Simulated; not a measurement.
Exchange energies: the exact (Fock) value of the Kohn-Sham orbitals and density-functional approximations, as 100 (|E| - |E exact|)/|E exact|, negative where the magnitude is too small. Species: Sr+ [Kr] 5s1; Cl2+ [Ne] 3s2 3p3; Sn2+ [Kr] 4d10 5s2; Sn3+ [Kr] 4d10 5s1; Bk67+ [Ar] 3d10 4s2. Calculated with a radial shooting solver on a logarithmic mesh with Libxc functionals: non-relativistic Kohn-Sham, exchange-only PBE, spin-polarised, spherical densities, point nucleus. Every spin shell is full or empty, so the densities are truly spherical. Functionals are evaluated on that one density, not self-consistently.

functional,Sr+,Cl2+,Sn2+,Sn3+,Bk67+
exact (hartree),-101.742,-26.8791,-158.219,-157.998,-304.227
LDA,-5.43,-7.87,-4.85,-4.88,-5.08
B88,+0.05,-0.02,+0.04,+0.01,-0.05
PBE,-0.42,-0.55,-0.41,-0.44,-0.51
revPBE,-0.25,-0.14,-0.27,-0.30,-0.32
OPTX,+0.92,+0.07,+1.25,+1.23,+1.29
WC,-0.96,-1.58,-0.85,-0.88,-1.00
B86b,+0.05,+0.07,+0.01,-0.02,-0.09
G96,+0.32,+0.08,+0.36,+0.33,+0.29
EV93,-0.08,+1.17,-0.27,-0.29,-0.14
APBE,+0.40,+0.57,+0.32,+0.29,+0.23
revTPSS,-0.84,-0.49,-0.91,-0.93,-1.06
SCAN,+0.24,+0.27,+0.18,+0.16,+0.03
r2SCAN,-0.04,0.00,-0.09,-0.11,-0.25
MS2,-0.46,+0.08,-0.57,-0.60,-0.73
MVS,+0.03,-0.23,+0.08,+0.07,-0.13

Time and hardware: 5 timed runs behind this took 0.18 to 0.3 s of wall time each (median 0.27 s), on one thread (processor not recorded).
